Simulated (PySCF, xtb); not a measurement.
Si(Cl)(F)2(NCO) (CClF2NOSi), SMILES O=C=N[Si](F)(F)Cl.

GFN2-xTB (xtb) at its own geometry gives an orbital gap of 6.16 eV and a dipole moment of 1.22 D.

The structure is a stationary point at B3LYP-D3(BJ)/def2-SVP. The structure was generated by enumeration, and PubChem lists no compound with its InChIKey, so it may never have been made. Other conformers were not sampled.

Problem. What does B3LYP/def2-TZVP run with PySCF give? (The exact figures need the calculation; the answer reports its results.)

Solution. gap 8.91 eV (levels -9.37 and -0.47 eV), dipole 0.59 D.
